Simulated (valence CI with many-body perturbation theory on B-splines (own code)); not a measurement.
Run record, Hs⁴⁵⁺

Calculated by valence CI with perturbative core correlation (CI+MBPT): three valence electrons over a frozen Dirac-Fock core [Kr] 4d10 4f14, radial functions for each j: 6 s, 6 p, 5 d, 3 f, 1 g, with the two-electron term Σ2, the three-electron term Σ3, Breit, model QED; selected single and double excitations, second order for the rest, scaled by the run's own slope (own B-spline code, finite nucleus).

Command, and the settings that its task file holds:

```sh
python run_cv.py task.json out
```

```
atom Hs  Z=108  mass_number=269  rms_radius_fm=5.9666
core [Kr] 4d10 4f14
valence 5s2 5p1
avg = 1
basis = S
breit = 1
cap = 10000
capref = 1200
cscale = 1
de = 0.0
dress = 0
eps = 2e-08
extrap = 1
h = 0.27
hh = 1
l2 = 3
lcore = 6
maxit = 60
n2 = 5
natural = 1
nlev = 20
nno = [3, 3, 3, 2, 1]
nroot = 26
nsp = [3, 3, 2, 1, 0]
pt2 = 1
qed = 1
rpa = 1
s1 = 0
s2 = 1
s3 = 1
screen = 1
tol = 2e-05
whole = 1
```

It took 71 s on 1 thread of Arm Neoverse V2, on a shared host.

Log. The first blocks belong to the next ion, which gives the ionisation energy. Fields: 2J, parity (1 odd), roots, reference size, generating configurations, candidates as configurations/state functions, variational space P, stored matrix elements, Davidson steps; e2 is the range of second-order energies in hartree. The first line gives the box (bohr), its intervals, the orbitals and the steps of their self-consistent field. Window is the range of levels sought, series limit the energy at which the first omitted orbital would enter, core excitation an estimate of the first excitation out of the core, left out the lowest levels not solved, and shifts from estimates the range by which levels moved from their first estimate, all in cm⁻¹.

```
rmax 3.2 intervals 57 orbitals 36 references ['5s2 5p', '5s 5p2', '5s2 5d', '5s2 5f', '5s 5p 5d'] scf 3 t 1.2
2J=0 par=0 roots 2 ref 15 generators 2 cand 92/92 P 107/107 nnz 0 it 0
   second order: generators 4 cand 0/0 e2 -0.00000 -0.00000
reference levels 244, estimated 14, window 2804483 1/cm; series limit 6448820, core excitation 3505604
2J=1 par=1 roots 2 ref 25 generators 3 cand 451/652 P 557/816 nnz 0 it 0
2J=1 par=1 roots 2 ref 25 generators 8 cand 813/1231 P 658/959 nnz 0 it 0
   second order: generators 10 cand 867/1328 e2 -0.00000 -0.00000
2J=1 par=0 roots 2 ref 22 generators 3 cand 185/261 P 561/816 nnz 0 it 0
2J=1 par=0 roots 2 ref 22 generators 7 cand 603/899 P 674/970 nnz 0 it 0
   second order: generators 9 cand 660/1010 e2 -0.00000 -0.00000
2J=3 par=1 roots 2 ref 39 generators 4 cand 700/1546 P 761/1453 nnz 0 it 3
2J=3 par=1 roots 2 ref 39 generators 7 cand 614/1387 P 855/1663 nnz 0 it 4
   second order: generators 11 cand 746/1682 e2 -0.00000 -0.00000
2J=3 par=0 roots 3 ref 31 generators 4 cand 484/972 P 744/1445 nnz 0 it 3
2J=3 par=0 roots 3 ref 31 generators 10 cand 872/1974 P 863/1689 nnz 0 it 5
   second order: generators 13 cand 953/2187 e2 -0.00000 -0.00000
2J=5 par=0 roots 2 ref 29 generators 4 cand 583/1378 P 670/1372 nnz 0 it 3
2J=5 par=0 roots 2 ref 29 generators 9 cand 1186/3068 P 812/1676 nnz 0 it 4
   second order: generators 13 cand 1044/2764 e2 -0.00000 -0.00000
left out: unestimated 4073035, estimated 3729752, shifts from estimates -9 to 0
operators 5.3
```

The Davidson iterations converged. The settings are bad on purpose, so the numbers may not be properties of the ion.

No measured spectrum was set against this ion. As an estimate, large intervals hold to a few tenths of a per cent, small ones and those within an open d or f shell to about a per cent. The list stops below the first excitations out of the core. The start configuration was taken from a lighter ion of the sequence.

```
Valence energy                            : -234.7056 hartree
Ionisation energy                         : 2013.7 eV
Reference configurations for the orbitals : 5s2 5p, 5s 5p2, 5s2 5d, 5s2 5f, 5s 5p 5d
Radial orbitals                           : 36
Box radius                                : 3.246 bohr
Largest variational space                 : 1689
Lowest levels                             : (5s^2 5p1/2) J=1/2 0.00, (5s 5p1/2^2) J=1/2 103.82, (5s^2 5p3/2) J=3/2 212.79, (5s 5p1/2 5p3/2) J=3/2 [a] 304.91, (5s 5p1/2 5p3/2) J=5/2 312.25, (5s 5p1/2 5p3/2) J=3/2 [b] 321.11, (5s 5p1/2 5p3/2) J=1/2 321.76 eV
```

Levels are named by their leading jj configuration (3d3/2^4 stands for four electrons in 3d with j = 3/2), which in mixed levels can hold well under half, so a name can repeat and another be missing. Letters in brackets count levels of one name in rising energy.
